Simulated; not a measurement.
Reaction (redistribution): `C[O][Al]([SH])[Br]` + `CCBNC` → `C[CH2][Al]([SH])[O]C` + `CNBBr`

Calculated with an electronic-structure code (gas phase, PBE0-D4/def2-TZVP geometries, no zero-point term in ΔE). CBS: MP2 limit from def2 TZ/QZ plus the TZ coupled-cluster correction, frozen cores. For Br outer-core shells are correlated without core-valence functions, which leaves a few kJ/mol of doubt a bond. Scalar relativity is left out up to krypton. One conformer a species, not always the lowest.

| species | CCSD(T)/CBS(def2) energy (Eh) |
| --- | --- |
| `C[O][Al]([SH])[Br]` | -3328.90419 |
| `CCBNC` | -199.71933 |
| `C[CH2][Al]([SH])[O]C` | -834.63801 |
| `CNBBr` | -2693.95268 |

(1) Work out ΔE.

Largest T1 diagnostic among the species: 0.011.

## Answers

(1) ΔE = (-834.63801) + (-2693.95268) − (-3328.90419) − (-199.71933) = 0.03283 Eh = +86.2 kJ/mol.

From PBE to PBE0 (25 % exact exchange), in def2-TZVPP and without D4, ΔE moves by +6.1 kJ/mol. In def2-TZVPP, CCSD(T) changes the Hartree–Fock value by −13.3 kJ/mol (the triples alone add −2.4 kJ/mol) and MP2 changes it by −13.5 kJ/mol.

Wall times of runs on species here: CCSD(T)/def2-TZVPP single point (4 runs), 9 s to 14 min each. They ran on 2 to 4 threads of various AMD EPYC and Arm Neoverse processors (where recorded), plus one NVIDIA H100 GPU for one of the runs. Some shared hosts and GPUs; development build.
